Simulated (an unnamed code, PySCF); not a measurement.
Gas-phase reaction R1 → P1 + P2, each structure at its B3LYP-D3(BJ)/def2-TZVP stationary point, reached from a drawn start (curvature not checked).
R1, Cl4ORe (SMILES [O]=[Re]([Cl])([Cl])([Cl])[Cl]) (charge 0, multiplicity 2):
| atom | x (Å) | y (Å) | z (Å) |
|---|---|---|---|
| Re | 0.1455 | -0.0010 | -0.0001 |
| Cl | -0.4846 | 0.0092 | 2.2033 |
| Cl | -0.4881 | -0.0028 | -2.2025 |
| O | 1.8078 | -0.0116 | -0.0013 |
| Cl | -0.4764 | 2.2046 | -0.0056 |
| Cl | -0.5045 | -2.1984 | 0.0064 |
P1, Cl3ORe (SMILES [O]=[Re]([Cl])([Cl])[Cl]) (charge 0, multiplicity 3):
```xyz
5

Re     0.1322     0.1303     0.1323
O      1.1076     1.0916     1.1081
Cl     1.2611    -1.2560    -1.2517
Cl    -1.2389     1.2800    -1.2498
Cl    -1.2619    -1.2459     1.2611
```
P2: Cl atom, charge 0, multiplicity 2.

```tsv
level	reaction energy (kJ/mol)	cost
HF/def2-SVP	42.4	-
HF/def2-TZVPP	57.9	-
HF/def2-QZVPP	58.7	-
SVWN5/def2-TZVPP	365.5	×0.8
PBE/def2-TZVPP	288.6	×1
BLYP/def2-TZVPP	253.1	×1
revPBE/def2-TZVPP	261.6	×1
r2SCAN/def2-TZVPP	279.9	×2
B97M-V/def2-TZVPP	280.0	×3
B3LYP/def2-TZVPP	235.1	×2
PBE0/def2-TZVPP	254.2	×2
BHLYP/def2-TZVPP	192.4	×2
M06-2X/def2-TZVPP	225.0	-
CAM-B3LYP/def2-TZVPP	226.9	×2
wB97X-V/def2-TZVPP	246.1	×4
wB97M-V/def2-TZVPP	248.8	×4
B2PLYP/def2-TZVPP	256.7	×3
MP2/def2-SVP	250.2	-
MP2/def2-TZVPP	284.1	×5
MP2/def2-QZVPP	296.5	×9
MP2/CBS(def2-TZVPP, def2-QZVPP)	304.9	×10
SCS-MP2/def2-SVP	218.9	-
SCS-MP2/def2-TZVPP	253.3	-
SCS-MP2/def2-QZVPP	265.2	-
CCSD/def2-SVP	192.6	-
CCSD(T)/def2-SVP	216.1	×5
MP2/CBS(def2-TZVPP, def2-QZVPP) + ΔCCSD(T)/def2-SVP	270.8	×20
```

P less R. No zero-point or thermal terms; open shells are unrestricted; no spin–orbit coupling. The spin states of the d-block species are the ones drawn and need not be the lowest.

Cores are frozen in the correlated methods. CBS(a, b) extrapolates the correlation energy as X⁻³ and adds the Hartree–Fock energy of set b.

Doubts at one or more of the structures used: a spin-contaminated determinant (HF/def2-SVP, MP2/def2-SVP, SCS-MP2/def2-SVP, CCSD/def2-SVP, CCSD(T)/def2-SVP, MP2/CBS(def2-TZVPP, def2-QZVPP) + ΔCCSD(T)/def2-SVP).

Codes used: unnamed code (Gaussian orbitals); PySCF for M06-2X. Each number belongs to the level named beside it. Elements past Kr take the def2 small-core potentials, without spin–orbit coupling.

Costs are rough ratios of core time to PBE/def2-TZVPP (about 30 s over the structures, on one shared machine); a dash marks a level with no comparable run of its own.

The unnamed code is an electronic-structure program.
